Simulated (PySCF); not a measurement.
The same groups moved round the core (propene amino). Gas-phase values, no solvent. One relaxed conformer stands for each flexible species; it need not be the lowest. Strings in code marks are SMILES.

Quantity: electronic energy of isomers of C3H7N relative to `C=C(C)N`, in kcal/mol.

Level 1: B3LYP/3-21G // r2SCAN-D4/def2-TZVP (PySCF)
Level 2: B3LYP/6-311+G** // r2SCAN-D4/def2-TZVP (PySCF)
Level 3: M06-2X/6-31G* // r2SCAN-D4/def2-TZVP (PySCF)
Level 4: HF/STO-3G // r2SCAN-D4/def2-TZVP (PySCF)

| species | level 1 | level 2 | level 3 | level 4 |
|---|---|---|---|---|
| `C/C=C\N` | 2.55 | 2.50 | 2.97 | [?] |
| `C/C=C/N` | [?] | 2.56 | 2.80 | 0.67 |
| `C=CCN` | [?] | 10.0 | 9.32 | 7.58 |

What belongs in the gaps?


- `C/C=C\N`, level 4: 2.21
- `C/C=C/N`, level 1: 2.44
- `C=CCN`, level 1: 11.6
